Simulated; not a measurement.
Cost and result for the atomization energy of C3H3IS (`C=C=C(S)I`) (8 atoms, 7 bonds).

```json
{"atom": "C1", "x (Å)": "1.110", "y (Å)": "-0.648", "z (Å)": "-0.975"}
{"atom": "C2", "x (Å)": "0.210", "y (Å)": "0.023", "z (Å)": "-0.317"}
{"atom": "C3", "x (Å)": "-0.685", "y (Å)": "0.684", "z (Å)": "0.345"}
{"atom": "S4", "x (Å)": "-1.464", "y (Å)": "0.226", "z (Å)": "1.851"}
{"atom": "I5", "x (Å)": "-1.363", "y (Å)": "2.534", "z (Å)": "-0.373"}
{"atom": "H6", "x (Å)": "0.832", "y (Å)": "-1.368", "z (Å)": "-1.739"}
{"atom": "H7", "x (Å)": "2.171", "y (Å)": "-0.508", "z (Å)": "-0.785"}
{"atom": "H8", "x (Å)": "-0.813", "y (Å)": "-0.943", "z (Å)": "1.994"}
```

The species carries charge 0 and has multiplicity 1. Correlated methods include outer-core shells of I, which these sets cover unevenly. I: def2 effective core potential. Geometry: relaxed with PBE0-D4/def2-TZVP. It is one conformer, not always the lowest. Program: an electronic-structure code. All runs use 4 threads of an Arm Neoverse V1 on a shared host. Times are those of one run each, without the atoms' runs, and a repeat can differ threefold. Electronic energies, without spin–orbit coupling; frozen cores. CCSD(T)/CBS adds CCSD(T) − MP2 in def2-TZVPP to the MP2 limit, and its time is that of the two runs behind it. T1 = 0.011; the RHF reference is unstable towards UHF. With those shells the extrapolation isn't a true limit.

CCSD(T)/CBS is a level of theory with its own doubt, some kJ/mol a heavy atom from the limit and from the frozen cores, so smaller differences don't rank the functionals.

```
                             level  functions  wall time
               BHLYP-D4/def2-TZVPP        227      3.8 s
           CAM-B3LYP-D4/def2-TZVPP        227      4.1 s
r2SCAN-D4/def2-TZVPP (with forces)        227      4.9 s
             r2SCANh-D4/def2-TZVPP        227      5.5 s
                 B2PLYP/def2-TZVPP        227        7 s
               PBE-QIDH/def2-TZVPP        227        7 s
                  CCSD(T)/def2-SVP        101      7.5 s
                 B97M-V/def2-TZVPP        227        9 s
                ωB97X-V/def2-TZVPP        227        9 s
  ωB97M-V/def2-TZVPP (with forces)        227       14 s
                    MP2/def2-QZVPP        413       24 s
                CCSD(T)/def2-TZVPP        227    3.5 min
                 CCSD(T)/CBS(def2)          –    3.9 min
```

Problem. What atomization energy does each give, and how far from CCSD(T)/CBS? (Best estimate.)

Solution. Computed: 
```tsv
level	atomization (kJ/mol)	difference from CCSD(T)/CBS	per bond
BHLYP-D4/def2-TZVPP	2868.6	-126.4	-18.1
CAM-B3LYP-D4/def2-TZVPP	2985.8	-9.2	-1.3
r2SCAN-D4/def2-TZVPP (with forces)	3024.3	29.3	4.2
r2SCANh-D4/def2-TZVPP	2994.5	-0.5	-0.1
B2PLYP/def2-TZVPP	2962.2	-32.8	-4.7
PBE-QIDH/def2-TZVPP	2995.0	0.0	0.0
CCSD(T)/def2-SVP	2815.3	-179.7	-25.7
B97M-V/def2-TZVPP	3017.0	22.0	3.1
ωB97X-V/def2-TZVPP	2988.8	-6.2	-0.9
ωB97M-V/def2-TZVPP (with forces)	2999.4	4.4	0.6
MP2/def2-QZVPP	3051.1	56.1	8.0
CCSD(T)/def2-TZVPP	2901.6	-93.4	-13.4
CCSD(T)/CBS(def2)	2995.0	0.0	0.0
```

From PBE to PBE0 (25 % exact exchange), in def2-TZVPP and without D4, the atomization energy moves by −90.2 kJ/mol: exact exchange takes away binding that semilocal exchange gives to molecules. At CCSD(T), def2-SVP lies −179.8 kJ/mol from the extrapolated value and def2-TZVPP −93.5 kJ/mol: correlation converges slowly with the basis, and small sets miss more of it in the bonded molecule than in its fragments. In def2-TZVPP, CCSD(T) changes the Hartree–Fock value by +853.6 kJ/mol (the triples alone add +77.3 kJ/mol) and MP2 changes it by +948.3 kJ/mol; breaking electron pairs costs correlation energy, which Hartree–Fock lacks.

Spin–orbit coupling would lower the free I atoms strongly, and the atomization energy with them, by more than many differences here.
